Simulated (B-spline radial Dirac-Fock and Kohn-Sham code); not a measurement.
**Energy-loss ionisation edge L2 (2p1/2) of Ar**

System: the Ar atom in the configuration [Ne] 3s2 3p6. Calculated with an atomic code on a B-spline grid, using the first Born approximation with generalised oscillator strengths from a Dirac-Hartree-Slater potential (longitudinal and transverse terms; continuum final states only, so no white lines or fine structure). The edge is taken at 250.6 eV (tabulated value).

Generalised oscillator strength df/dE of the whole subshell in 10⁻³ per eV, against momentum transfer:

```
q (1/a₀)  3 eV above  15 eV above  20 eV above  40 eV above
  0.0400        9.44         12.8         11.1         8.88
  0.0527        9.44         12.8         11.1         8.88
  0.0695        9.44         12.8         11.1         8.88
  0.0916        9.43         12.8         11.1         8.88
   0.121        9.42         12.8         11.1         8.87
   0.159        9.41         12.8         11.0         8.86
   0.210        9.38         12.7         11.0         8.85
   0.277        9.34         12.7         11.0         8.82
   0.365        9.26         12.6         10.9         8.78
   0.481        9.13         12.4         10.8         8.70
   0.634        8.90         12.1         10.5         8.56
   0.836        8.53         11.7         10.2         8.33
    1.10        7.93         10.9         9.55         7.95
    1.45        7.02         9.75         8.60         7.33
    1.91        5.77         8.09         7.22         6.37
    2.52        4.24         5.99         5.44         5.03
    3.33        2.68         3.79         3.51         3.43
    4.39        1.41         1.97         1.87         1.92
    5.78       0.598        0.821        0.795        0.846
    7.62       0.205        0.276        0.271        0.294
    10.0      0.0574       0.0747       0.0746       0.0821
    13.2      0.0128       0.0160       0.0162       0.0181
    17.5     0.00219      0.00264      0.00271      0.00307
    23.0    0.000287     0.000338     0.000351     0.000398
    30.3    2.88e-05     3.36e-05     3.50e-05     3.95e-05
    40.0    2.24e-06     2.60e-06     2.71e-06     3.05e-06
```

As q goes to zero the values tend to the optical oscillator strength. At 40 eV above the edge the largest value on this grid is at q = 0.0400 per a₀; a free electron at rest would take up the loss of 291 eV at q = 4.62 per a₀, where the Bethe ridge forms once the loss is well above the edge energy.
